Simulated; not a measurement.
Reactions of C2H9AlSi2, SMILES `C[CH]1[AlH][SiH]1[SiH3]`.

Gas-phase electronic energies from the program, PBE0-D4/def2-TZVP geometries. CCSD(T)/CBS is the MP2 limit (def2-TZVPP, def2-QZVPP) plus CCSD(T) − MP2 in def2-TZVPP, frozen cores. This one scheme is used for every species. DFT in def2-TZVPP. def2 core potentials past Kr. For Ge, Sn outer-core shells are correlated without core-valence functions, which leaves a few kJ/mol of doubt a bond. Scalar relativity is left out up to krypton. One conformer a species, not always the lowest.

| reaction | CCSD(T)/CBS(def2) (kJ/mol) |
| --- | --- |
| `C[C@@H]1[AlH][Si@H]1[SiH3]` + `BOB` → `BOB[SiH3]` + `C[CH]1[AlH][SiH2]1` | 40 |
| `C[C@@H]1[AlH][Si@H]1[SiH3]` + `[OH][Ge][OH]` → `C[O][Ge][OH]` + `[SiH3][SiH]1[CH2][AlH]1` | 36 |
| `C[C@@H]1[AlH][Si@H]1[SiH3]` + `CC(C)=N` → `CC(C)=N[SiH3]` + `C[CH]1[AlH][SiH2]1` | -11 |
| `C[C@@H]1[AlH][Si@H]1[SiH3]` + `[NH2][GeH2][OH]` → `[OH][GeH2][NH][SiH3]` + `C[CH]1[AlH][SiH2]1` | ? |
| `C[C@@H]1[AlH][Si@H]1[SiH3]` + `[SH][SnH3]` → `[SiH3][S][SnH3]` + `C[CH]1[AlH][SiH2]1` | -50 |
| `C[C@@H]1[AlH][Si@H]1[SiH3]` + `BN[SiH3]` → `BN([SiH3])[SiH3]` + `C[CH]1[AlH][SiH2]1` | ? |
| `C[C@@H]1[AlH][Si@H]1[SiH3]` + `[CH3][AlH][SH]` → `[CH3][AlH][S][SiH3]` + `C[CH]1[AlH][SiH2]1` | -46 |
| `C[C@@H]1[AlH][Si@H]1[SiH3]` + `[OH][GeH]` → `C[O][GeH]` + `[SiH3][SiH]1[CH2][AlH]1` | 39 |

(1) Fill in the missing values. (Best estimate.)

Largest T1 diagnostic: 0.016, for `C[O][GeH]`.

## Answers

(1) The calculation gave: `C[C@@H]1[AlH][Si@H]1[SiH3]` + `[NH2][GeH2][OH]` → `[OH][GeH2][NH][SiH3]` + `C[CH]1[AlH][SiH2]1`: -47.7 kJ/mol; `C[C@@H]1[AlH][Si@H]1[SiH3]` + `BN[SiH3]` → `BN([SiH3])[SiH3]` + `C[CH]1[AlH][SiH2]1`: -24.8 kJ/mol.

Wall-clock times of runs on species here (4 to 14 atoms): PBE0-D4/def2-TZVPP single point (19 runs), 1 to 7 s each; MP2/def2-QZVPP single point (15 runs), 4.4 to 62 s each; PBE0-D4/def2-TZVP relaxation (19 runs), 5.5 to 64 s each; PBE0-D4/def2-TZVP vibrational analysis (14 runs), 14 s to 4.8 min each. They ran on 2 to 4 threads of various AMD EPYC, Arm Neoverse and Intel Xeon processors (where recorded). Some hosts were shared, and the program was a development build.
